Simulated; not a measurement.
Reactions of ClHMgO (`[OH][Mg][Cl]`).

Calculated with an electronic-structure code (gas phase, PBE0-D4/def2-TZVP geometries, no zero-point term in ΔE). CCSD(T)/CBS is the MP2 limit (def2-TZVPP, def2-QZVPP) plus CCSD(T) − MP2 in def2-TZVPP, frozen cores. This one scheme is used for every species. DFT in def2-TZVPP. Open shells (•) are unrestricted, without spin–orbit coupling. def2 core potentials past Kr. For Br, Mg, Zr outer-core shells are correlated without core-valence functions, which leaves a few kJ/mol of doubt a bond. Scalar relativity is left out up to krypton. Each species was taken in one conformer, which may not be the lowest.

```json
{"reaction": "`[OH][Mg][Cl]` → `[Mg][Cl]`• + `[OH]`•", "CCSD(T)/CBS(def2) (kJ/mol)": "480"}
{"reaction": "`[OH][Mg][Cl]` + `CCC(C)Cl` → `C[CH2][Mg][OH]` + `CC(Cl)Cl`", "CCSD(T)/CBS(def2) (kJ/mol)": "269"}
{"reaction": "`[OH][Mg][Cl]` + `NC(F)[SiH2]O` → `[NH2][Mg][OH]` + `O[SiH2]C(F)Cl`", "CCSD(T)/CBS(def2) (kJ/mol)": "?"}
{"reaction": "`[OH][Mg][Cl]` + `CC` → `C[CH2][Mg][OH]` + HCl", "CCSD(T)/CBS(def2) (kJ/mol)": "229"}
{"reaction": "`[OH][Mg][Cl]` + `[CH3][Mg][O][SiH3]` → `[OH][Mg][O][SiH3]` + `[CH3][Mg][Cl]`", "CCSD(T)/CBS(def2) (kJ/mol)": "1"}
{"reaction": "`[OH][Mg][Cl]` + CH₃SH → `C[S][Mg][Cl]` + H₂O", "CCSD(T)/CBS(def2) (kJ/mol)": "4"}
{"reaction": "`[OH][Mg][Cl]` + `CNC` → `C[N](C)[Mg][OH]` + HCl", "CCSD(T)/CBS(def2) (kJ/mol)": "?"}
{"reaction": "`[OH][Mg][Cl]` + `C[N](C)[Zr]([F])([F])[F]` → `C[N](C)[Mg][OH]` + `[F][Zr]([F])([F])[Cl]`", "CCSD(T)/CBS(def2) (kJ/mol)": "?"}
{"reaction": "`[OH][Mg][Cl]` + HBr → `[OH][Mg][Br]` + HCl", "CCSD(T)/CBS(def2) (kJ/mol)": "-9"}
{"reaction": "`[OH][Mg][Cl]` + `BrC[SiH2]Br` → `[Cl][Mg][Br]` + `OC[SiH2]Br`", "CCSD(T)/CBS(def2) (kJ/mol)": "-30"}
```

(1) Fill in the missing values. (Estimate.)

Largest T1 diagnostic: 0.017, for `[F][Zr]([F])([F])[Cl]`.

Results:

(1) The program gave: `[OH][Mg][Cl]` + `NC(F)[SiH2]O` → `[NH2][Mg][OH]` + `O[SiH2]C(F)Cl`: +157.8 kJ/mol; `[OH][Mg][Cl]` + `CNC` → `C[N](C)[Mg][OH]` + HCl: +156.8 kJ/mol; `[OH][Mg][Cl]` + `C[N](C)[Zr]([F])([F])[F]` → `C[N](C)[Mg][OH]` + `[F][Zr]([F])([F])[Cl]`: +73.2 kJ/mol.

Wall-clock times of runs on species here (2 to 14 atoms): PBE0-D4/def2-TZVPP single point (26 runs), 0.2 to 13 s each on 2 to 4 threads, plus one NVIDIA H100 GPU for one of the runs; PBE0-D4/def2-TZVP vibrational analysis (23 runs), 0.8 s to 11 min each on 2 to 4 threads, plus one NVIDIA H100 GPU for one of the runs. They ran on various AMD EPYC, Arm Neoverse and Intel Xeon processors (where recorded). Some hosts and some GPUs were shared with other jobs. The program was a development build.
